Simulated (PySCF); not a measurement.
Values are calculated unless marked as measured or tabulated.
AsH3S2N

The system: AsH3S2N, a small molecule (built as: end group NH); neutral, doublet. The structure, one conformer, was relaxed in the gas phase by PBE0-D3(BJ)/def2-SVP. No frequency run checks that it is a minimum.

SMILES: [NH][As](S)S

Coordinates in Å:
```
S1     -1.327   -0.687   -1.131
As2    -0.271   -0.084    0.789
S3      1.688   -1.180    0.759
N4      0.369    1.543    0.334
H5     -2.319   -1.322   -0.470
H6      2.271   -0.320   -0.106
H7     -0.380    2.016   -0.197
```

EPR values by unrestricted B3LYP, IGLO-III on N S, def2-TZVP-core on As, pcH-1 on H (-core: s and p functions uncontracted, three tight s functions added).

(1) Predict g and the largest hyperfine couplings. Where does the spin sit?

(2) How do the isotropic couplings move with BHandHLYP?

Results:

(1) g = 1.9953, 2.0100, 2.0107. The spin sits on N4 (83 %, bonded to 1 As + 1 H) by Mulliken populations.
```tsv
atom	isotope	isotropic (MHz)	dipolar, principal values (MHz)
As2	75As	471.9	-42.6, -16.6, 59.2
N4	14N	23.1	-36.1, -35.1, 71.2
H7	1H	-48.4	-42.4, -8.0, 50.4
S3	33S	8.0	-10.8, -9.1, 19.9
S1	33S	2.5	-11.9, -10.6, 22.5
H5	1H	-6.5	-3.5, -0.6, 4.2
```

(2) As2 471.9 to 358.1 MHz, N4 23.1 to 34.6 MHz, H7 -48.4 to -62.3 MHz, S3 8.0 to 7.0 MHz.

Hyperfine couplings lack scalar relativity, which matters from Cu on.

Run times: of two timed runs behind this (inputs of 7 atoms), the shorter needed 96 s of wall time and the longer 1.9 min, on one thread of Arm Neoverse V2. The hosts were shared, so the times are rough.
